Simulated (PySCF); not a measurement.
Two species compared at the same levels of theory.

First species: Hf(C5H4CCH)Cl3, C7H5Cl3Hf (singlet state).
SMILES: `C#C[c-]12->[Hf+]345([Cl])([Cl])([Cl])<-[cH]([cH]->3[cH]->41)[cH]->52`

Second species: C₃H₅F.
InChI=1S/C3H5F/c4-3-1-2-3/h3H,1-2H2

Levels: B3LYP/def2-SVPD for HOMO energy, LUMO energy, HOMO–LUMO gap and static isotropic polarisability; TDDFT B3LYP/def2-SVPD for lowest singlet excitation; TDA B3LYP/def2-SVPD for lowest triplet excitation (Tamm–Dancoff); ΔSCF B3LYP/def2-SVPD for vertical ionisation energy. Geometries: PBE0-D3(BJ)/def2-SVP. Each species is one conformer at its optimised geometry, gas phase (atoms past krypton carry core potentials, spin–orbit coupling is left out); the electronic structure was computed with PySCF and density fitting.

```tsv
property	column X	column Y
HOMO energy	-7.30 eV	-8.06 eV
LUMO energy	-2.28 eV	0.64 eV
HOMO–LUMO gap	5.02 eV	8.70 eV
lowest singlet excitation	4.32 eV	7.63 eV
lowest triplet excitation (Tamm–Dancoff)	3.61 eV	7.44 eV
static isotropic polarisability	156.8 au	36.3 au
vertical ionisation energy	9.03 eV	10.76 eV
```

Problem. Which column belongs to which species?

Solution. Column X is the first species and column Y the second. The first has 16 atoms and 170 electrons, the second 9 and 32.

Problem. How does each property change from the first species to the second?

Solution. HOMO energy -0.76 eV; LUMO energy +2.92 eV; HOMO–LUMO gap +3.68 eV; lowest singlet excitation +3.31 eV; lowest triplet excitation (Tamm–Dancoff) +3.83 eV; static isotropic polarisability -120.5 au; vertical ionisation energy +1.73 eV.

On the first: The ΔSCF ionisation energy exceeds −ε(HOMO) by 1.73 eV with B3LYP. The vertical singlet–triplet gap S1 − T1 is 0.71 eV (TDDFT singlet less Tamm–Dancoff triplet; S1: HOMO→LUMO+1, weight 0.88; T1: HOMO→LUMO, weight 0.93). Atoms past krypton carry effective core potentials; spin–orbit coupling is left out.

On the second: The ΔSCF ionisation energy exceeds −ε(HOMO) by 2.70 eV with B3LYP. The principal polarisabilities are 34.2, 37.3 and 37.5 au; their mean is the isotropic value.

Cost: of two timed runs behind this (TDDFT B3LYP/def2-SVPD; inputs of 9 to 16 atoms), the shorter took 20 s of wall time and the longer 18 min, on one thread of AMD EPYC (where recorded). Some hosts were shared with other jobs.
